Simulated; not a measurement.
Consider the ligand exchange at the In–O bond: `C[O][In]([CH3])[F]` + orthosilicic acid → `[CH3][In]([F])[O][Si](O)(O)O` + CH₃OH.

Computed with an electronic-structure code on PBE0-D4/def2-TZVP structures; ΔE is electronic, products minus reactants. CCSD(T)/CBS adds triple-zeta CCSD(T) − MP2 to the extrapolated MP2 energy (def2 sets, frozen cores). This one scheme is used for every species. Elements past krypton have def2 core potentials. For In outer-core shells are correlated without core-valence functions, which leaves a few kJ/mol of doubt a bond. Each species was taken in one conformer, which may not be the lowest. Close contacts that the SMILES don't draw, and that count in the energies: O···In 2.38 Å in `[CH3][In]([F])[O][Si](O)(O)O`.

| species | CCSD(T)/CBS(def2) energy (Eh) |
| --- | --- |
| `C[O][In]([CH3])[F]` | -444.53299 |
| `O[Si](O)(O)O` | -592.41321 |
| `[CH3][In]([F])[O][Si](O)(O)O` | -921.34933 |
| CH₃OH | -115.61712 |

Task: Work out ΔE.

Result: ΔE = (-921.34933) + (-115.61712) − (-444.53299) − (-592.41321) = -0.02025 Eh = -53.2 kJ/mol.

Largest T1 diagnostic among the species: 0.016.

In def2-TZVPP, CCSD(T) changes the Hartree–Fock value by −13.0 kJ/mol (the triples alone add −1.8 kJ/mol) and MP2 changes it by −13.0 kJ/mol. Leaving LDA and LC-ωPBE aside and taking each functional with its dispersion term where it has one, the values, not all of them listed here, spread over 18.8 kJ/mol, from ωB97M-V to BLYP-D4. LDA lies −13.4 kJ/mol from PBE without D4.

Wall-clock times of runs on species here (6 to 14 atoms): BLYP-D4/def2-TZVPP single point (4 runs), 1.2 to 9.5 s each on 2 to 4 threads, plus one NVIDIA H100 GPU for one of the runs; PBE0-D4/def2-TZVP vibrational analysis (4 runs), 29 s to 4.1 min each on 2 to 4 threads, plus one NVIDIA H100 GPU for one of the runs. They ran on AMD EPYC 7R13 or Arm Neoverse V2 (where recorded). Some hosts and some GPUs were shared, and the program was a development build.
